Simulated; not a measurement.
Species: Es XCVIII. Configuration: [He]. Method: Dirac Kohn-Sham, exchange-only PBE, spin-unpolarised, spherical densities, finite nucleus; Fermi nuclear charge, rms radius 5.85 fm (estimated from 0.836 A^(1/3) + 0.57 fm); computed with a radial shooting solver on a logarithmic mesh with Libxc functionals.

Radial electron density D(r) = 4 pi r^2 rho(r):

r (bohr),D(r) (e/bohr)
0.0005603,13.07
0.0006118,14.68
0.0006734,16.62
0.0007354,18.60
0.0008095,21.00
0.0008839,23.43
0.000973,26.36
0.001063,29.31
0.00117,32.84
0.001277,36.37
0.001406,40.55
0.001535,44.71
0.00169,49.59
0.001845,54.38
0.002031,59.93
0.002218,65.29
0.002442,71.41
0.002666,77.22
0.002935,83.70
0.003205,89.69
0.003528,96.17
0.003883,102.5
0.00424,107.9
0.004668,113.3
0.005097,117.7
0.00561,121.5
0.006127,124.0
0.006744,125.5
0.007364,125.5
0.008106,123.9
0.008852,120.8
0.009744,115.8
0.01064,109.7
0.01171,101.5
0.01279,92.76
0.01408,82.24
0.01537,72.02
0.01692,60.68
0.01848,50.48
0.02034,39.99
0.02221,31.28
0.02445,23.02
0.02691,16.20
0.02939,11.26
0.03235,7.187
0.03533,4.526
0.03889,2.569
0.04246,1.438
0.04674,0.7088
0.05104,0.3442
0.05618,0.1432
0.06135,0.05863
0.06753,0.01989
0.07375,0.006635
0.08118,0.001762
0.08864,0.0004593

D(r) has 1 maximum, at r = 0.00702 bohr.

The run behind this needed 0.02 s of wall time on one thread (processor not recorded).
